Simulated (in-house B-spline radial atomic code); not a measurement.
# Ionising Md30+ with different functionals

Computed with an all-electron radial atomic-structure program (B-spline basis): four-component Dirac-Coulomb Hamiltonian, Fermi nucleus of rms radius 5.89206 fm, spin-restricted, spherical fractional occupations for the functionals. The ionisation energy is the difference of two self-consistent energies, [Xe] 4f14 5d3 → [Xe] 4f14 5d2, without Breit or QED terms; ε is the level of the shell that loses the electron (mean over j). The electron is taken from both j subshells in proportion to 2j + 1, so the result is a j average, not the step between ground levels.

| method | rung | ΔSCF (eV) | -ε(5d) (eV) |
| --- | --- | --- | --- |
| LDA exchange-only | LDA | 908.41 | 890.35 |
| PW91 | GGA | 910.58 | 892.56 |
| OLYP | GGA | 912.10 | 894.11 |
| BP86 | GGA | 910.56 | 892.55 |

Problem. How do they compare with the NIST value?

Solution. NIST lists 920 eV ± 4 (tabulated theory, ground level to ground level). Errors run from -11.59 to -7.90 eV. The correlated functionals all miss on the same side by more than they spread, so the cause is common to them (Breit-QED terms, spin polarisation, the choice among j levels, multiplet and fine-structure energies, or a listed next ion that isn't the cheapest removal here) and closeness doesn't rank the functionals.

Time and hardware: 4 timed runs behind this took 1.3 to 1.6 s of wall time each, on one thread (processor not recorded).
